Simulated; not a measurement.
Input (B3LYP-D3(BJ)/def2-TZVP):

Input:
```yaml
crystal:
  periodic: [false, false, false]
  atoms:
    - {symbol: O, position_ang: [0.04308026, -0.02074166, -1.25555088]}
    - {symbol: N, position_ang: [0.02426168, -0.00078044, -0.02072392]}
    - {symbol: O, position_ang: [1.04872291, 0.28315026, 0.60800182]}
    - {symbol: O, position_ang: [-1.01903650, -0.26467001, 0.58534022]}
basis:
  gaussian:
    orbitals: def2-TZVP
hamiltonian:
  xc: b3lyp
  dispersion: d3bj
total_charge: -1
relax: {f_tol: 0.002, max_steps: 150}
```

End of the output:

```
mean field evaluation 2: about -7613.7777 eV, gradient 1.2e2 eV
mean field evaluation 4: about -7632.3040 eV, gradient 7.9e-1 eV
mean field evaluation 8: about -7632.3317 eV, gradient 3.2e-2 eV
mean field evaluation 16: about -7632.3317 eV, gradient 2.8e-5 eV
mean field -7632.33172337 eV, -280.4830174537 hartree, gradient 2.8e-5 eV, S^2 0.000000; 0 other end points of the search recorded, 0 dependent functions left out
the calculation of the forces begins
reference -7632.33189571 eV, -280.4830237869 hartree; 16, 16 occupied and 108, 108 virtual orbitals, 608 factors
relax step   1: F+E_penalty+E_count = -7632.40689661 eV  Δ(F+E_penalty+E_count) = +0.000e0 eV  max|allowed force component| = 1.549e0 eV/Å  Δτ_max = 0.0000 Å  (28 SCF iters, accepted)
these checks for a lower state are left out or cut short: starts, cluster_reference, orbital_swaps, neighbouring_geometries, increment
integrals: 0.03 GiB planned
608 factors; their error is unknown
mean field: 0.35 GiB planned
mean field -7632.37491210 eV, -280.4846046103 hartree, gradient 1.5e-5 eV, S^2 0.000000; 0 other end points of the search recorded, 0 dependent functions left out
the calculation of the forces begins
reference -7632.37508544 eV, -280.4846109804 hartree; 16, 16 occupied and 108, 108 virtual orbitals, 608 factors
relax step   2: F+E_penalty+E_count = -7632.44997298 eV  Δ(F+E_penalty+E_count) = -4.308e-2 eV  max|allowed force component| = 4.871e-1 eV/Å  Δτ_max = 0.0142 Å  (31 SCF iters, accepted)
these checks for a lower state are left out or cut short: starts, cluster_reference, orbital_swaps, neighbouring_geometries, increment
integrals: 0.03 GiB planned
608 factors; their error is unknown
mean field: 0.35 GiB planned
mean field evaluation 32: about -7632.3799 eV, gradient 1.5e-5 eV
mean field -7632.37988378 eV, -280.4847873159 hartree, gradient 1.5e-5 eV, S^2 0.000000; 0 other end points of the search recorded, 0 dependent functions left out
the calculation of the forces begins
reference -7632.38005757 eV, -280.4847937025 hartree; 16, 16 occupied and 108, 108 virtual orbitals, 608 factors
relax step   3: F+E_penalty+E_count = -7632.45488710 eV  Δ(F+E_penalty+E_count) = -4.914e-3 eV  max|allowed force component| = 1.029e-1 eV/Å  Δτ_max = 0.0068 Å  (32 SCF iters, accepted)
these checks for a lower state are left out or cut short: starts, cluster_reference, orbital_swaps, neighbouring_geometries, increment
integrals: 0.03 GiB planned
608 factors; their error is unknown
mean field: 0.35 GiB planned
mean field -7632.38009712 eV, -280.4847951560 hartree, gradient 1.6e-5 eV, S^2 0.000000; 0 other end points of the search recorded, 0 dependent functions left out
the calculation of the forces begins
reference -7632.38027093 eV, -280.4848015436 hartree; 16, 16 occupied and 108, 108 virtual orbitals, 608 factors
relax step   4: F+E_penalty+E_count = -7632.45509709 eV  Δ(F+E_penalty+E_count) = -2.100e-4 eV  max|allowed force component| = 9.088e-4 eV/Å  Δτ_max = 0.0028 Å  (32 SCF iters, accepted)
integrals: 0.03 GiB planned
608 factors; their error is unknown
mean field: 0.35 GiB planned
mean field -7632.38009712 eV, -280.4847951560 hartree, gradient 1.6e-5 eV, S^2 0.000000; 1 other end points of the search recorded, 0 dependent functions left out
the calculation of the forces begins
reference -7632.38027093 eV, -280.4848015436 hartree; 16, 16 occupied and 108, 108 virtual orbitals, 608 factors
Total energy: -7632.45527090 eV, -280.4875577417 hartree
Atom 0 at     0.043406    -0.021092    -1.276809 Å, force    -0.000011     0.000005     0.000909 eV/Å
Atom 1 at     0.024257    -0.000761    -0.020731 Å, force    -0.000005     0.000025    -0.000140 eV/Å
Atom 2 at     1.066402     0.288042     0.618830 Å, force    -0.000664    -0.000193    -0.000392 eV/Å
Atom 3 at    -1.037036    -0.269230     0.595778 Å, force     0.000680     0.000163    -0.000377 eV/Å
Dipole moment:     0.000000    -0.000000     0.000004 e Å
```
